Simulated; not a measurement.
Kinetic energies: the exact non-interacting value of the Kohn-Sham orbitals and orbital-free approximations, as 100 (|E| - |E exact|)/|E exact|, negative where the magnitude is too small. Species: Tc [Kr] 4d5 5s2; Yb [Xe] 4f14 6s2; Md21+ [Hg]; Lr+ [Rn] 5f14 7s2. Method: non-relativistic Kohn-Sham, PBE, spin-polarised, spherical densities, point nucleus; computed with a radial shooting solver on a logarithmic mesh with Libxc functionals. Every spin shell is full or empty, so the densities are truly spherical. Functionals are evaluated on that one density, not self-consistently.

functional            Tc       Yb    Md21+      Lr+
exact (hartree)  4204.49  13391.6  31881.7  33556.7
Thomas-Fermi       -5.53    -4.89    -4.29    -4.24
von Weizsacker    -56.30   -62.92   -67.06   -67.50
TF + vW           +38.17   +32.19   +28.65   +28.26
TF + vW/5          +3.21    +2.53    +2.30    +2.26
LC94               +0.08    -0.05    +0.04    +0.04
APBEK              +0.14    -0.02    +0.06    +0.06
Perdew 92          -0.66    -0.76    -0.63    -0.62
Pearson            -0.96    -0.94    -0.77    -0.76
LKT               +20.36   +16.70   +14.71   +14.48
DePristo-Kress     -0.06    -0.26    -0.19    -0.19
Ernzerhof          -0.37    -0.54    -0.44    -0.45

Timing: 4 timed runs behind this needed 0.17 to 0.32 s of wall time each, on one thread (processor not recorded).
